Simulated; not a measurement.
`N#[C][SnH]([Cl])[Cl]` + CH₃NH₂ → `C[NH][SnH]([Cl])[Cl]` + `C#N` at 700 K and 1 bar (ligand exchange at the Sn–C bond).

Isolated molecules relaxed with PBE0-D4/def2-TZVP; ΔE leaves out vibrations. CBS: MP2 limit from def2 TZ/QZ plus the TZ coupled-cluster correction, frozen cores. This one scheme is used for every species. Elements past krypton have def2 core potentials. For Sn outer-core shells are correlated without core-valence functions, which leaves a few kJ/mol of doubt a bond. One conformer a species, not always the lowest.

```
               species  CCSD(T)/CBS energy (Eh)  H − E (kJ/mol)  S (J/(mol·K))
`N#[C][SnH]([Cl])[Cl]`              -1227.00257           110.8          463.8
                CH₃NH₂                -95.75281           207.6          296.6
`C[NH][SnH]([Cl])[Cl]`              -1229.43487           248.6          513.9
                 `C#N`                -93.32098            68.7          235.2
```

H − E and S are ideal-gas, rigid-rotor, harmonic terms from PBE0-D4/def2-TZVP, for one conformer and one mirror image of each species. 1 Eh = 2625.50 kJ/mol, R = 8.31446 J/(mol·K).

By hand: ΔE, ΔH, ΔS and ΔG.

ΔE = (-1229.43487) + (-93.32098) − (-1227.00257) − (-95.75281) = -0.00047 Eh = -1.2 kJ/mol. Δ(H − E) = 248.6 + 68.7 − 110.8 − 207.6 = -1.1, so ΔH = -2.3 kJ/mol. ΔS = 513.9 + 235.2 − 463.8 − 296.6 = -11.3 J/(mol·K). ΔG = -2.3 − 700 × (-11.3)/1000 = 5.6 kJ/mol.

By hand: the equilibrium constant, and the temperature at which ΔG would vanish if ΔH and ΔS stayed fixed.

log₁₀ K = −ΔG/(RT ln 10) = -0.4. ΔG = 0 at ΔH/ΔS = 204 K, though so small a ΔH makes that figure unsure.

TΔS isn't small against ΔH here. The sign of ΔG lies within the doubt. A doubt of 5 kJ/mol in ΔE shifts log₁₀ K by 0.4 here. Other conformers and mirror images would add mixing entropy, several J/(mol·K) or more a flexible species. Modes under 60 cm⁻¹, often nearly free rotors, make the harmonic entropy too high. These are equilibria of isolated gas molecules and say nothing of rates. Largest T1 diagnostic: 0.014 (customary marks: 0.02 for closed shells, 0.045 for open ones).

Wall times of runs on species here (3 to 10 atoms): PBE0-D4/def2-TZVP relaxation (4 runs), 1.3 to 28 s each; PBE0-D4/def2-TZVP vibrational analysis (4 runs), 3.6 s to 2 min each. They ran on 2 to 4 threads of Arm Neoverse V1 (where recorded). Some hosts were shared, and the program was a development build.
